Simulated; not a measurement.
Someone proposes this structure and relaxes it. [Al(OH)4]− (intended: SMILES [OH][Al-]([OH])([OH])[OH]), bond Al1-O4 stretched by 0.5 A.

```xyz
9

Al    -0.0119     0.0069    -0.0734
O      1.5817    -0.4032    -0.6728
H      1.7581    -0.4092    -1.6034
O      0.1939     0.2373     2.1520
H      0.8788     0.8066     2.4730
O     -0.5365     1.4619    -0.8930
H     -1.4492     1.5325    -1.1412
O     -1.2170    -1.2230    -0.3839
H     -1.1982    -2.0098     0.1424
```
Charge -1, spin multiplicity 1.

### Question
What does the optimisation end at, by PBE0/def2-TZVPD, restricted?

### Answer
After 10 energy evaluations the energy has fallen by 26.2 kcal/mol and the intended bonds are there. Against the start: Newly counted as bonds: Al1–O4 (2.25 → 1.77 Å). The end point (S4): minimum.

Final geometry:
```xyz
9

Al     0.0000     0.0001     0.0000
O      1.6532    -0.3648    -0.5224
H      1.8426     0.0005    -1.3864
O      0.0804     0.1942     1.7593
H      0.9669     0.4011     2.0547
O     -0.5046     1.4127    -0.9430
H     -1.4401     1.3911    -1.1440
O     -1.2292    -1.2417    -0.2940
H     -1.3695    -1.7931     0.4755
```

Bonds are judged by distance (1.2 times the sum of covalent radii, 1.32 for bridging hydrogen, 1.5 where pieces are held stiffly; atoms across a flat four-ring of two O, N, S or halogen bridges, and doubly bridged s-block atoms, are not joined).
